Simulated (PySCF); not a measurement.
# Whose spectrum? (photoresist piece)

All values: TDA PBE0/6-31G*, gas phase, PySCF SCF with an in-house response code, fitting set def2-universal-JFIT up to Ne and JKFIT beyond, grid level 1 (kernel 0), vertical, one conformer each, geometries GFN2-xTB; core orbitals frozen in the response, virtual orbitals above 1.5 Eh left out. The lowest 6 singlets were sought, and the brightest is taken among them. The runs took 0.5 to 20 CPU minutes each on shared server CPUs.

Some members have dark charge-transfer states, which this functional places too low.

One system has its HOMO at -7.28 eV, its LUMO at -0.73 eV and these singlet states:

| state | eV | f |
| --- | --- | --- |
| S1 | 5.40 | 0.005 |
| S2 | 5.41 | 0.003 |
| S3 | 5.43 | 0.004 |
| S4 | 5.96 | 0.000 |
| S5 | 6.02 | 0.018 |
| S6 | 6.04 | 0.003 |

**Question.** Which is it?
A. CC[C@H](C[C@@H](C[C@H](C)c1c(F)c(F)c(F)c(F)c1F)c1c(F)c(F)c(F)c(F)c1F)c1c(F)c(F)c(F)c(F)c1F (C26H15F15)
B. CC[C@H](C)c1c(F)c(F)c(F)c(F)c1F (C10H9F5)
C. CC[C@@H](C[C@H](C[C@@H](C[C@@H](C)c1c(F)c(F)c(F)c(F)c1F)c1c(F)c(F)c(F)c(F)c1F)c1c(F)c(F)c(F)c(F)c1F)c1c(F)c(F)c(F)c(F)c1F (C34H18F20)

**Answer.** A.

**Question.** How do the candidates compare?

**Answer.** 
```tsv
system	HOMO / eV	LUMO / eV	S1 / eV	f(S1)	brightest state sought / eV
CC[C@@H](C[C@H](C[C@@H](C[C@@H](C)c1c(F)c(F)c(F)c(F)c1F)c1c(F)c(F)c(F)c(F)c1F)c1c(F)c(F)c(F)c(F)c1F)c1c(F)c(F)c(F)c(F)c1F	-7.25	-0.82	5.37	0.004	5.42
CC[C@H](C)c1c(F)c(F)c(F)c(F)c1F	-7.17	-0.45	5.43	0.004	7.52
CC[C@H](C[C@@H](C[C@H](C)c1c(F)c(F)c(F)c(F)c1F)c1c(F)c(F)c(F)c(F)c1F)c1c(F)c(F)c(F)c(F)c1F	-7.28	-0.73	5.40	0.005	6.02
```

Hardware used for the timed run behind this: 4 threads of Arm Neoverse N1. The host was shared with other jobs.
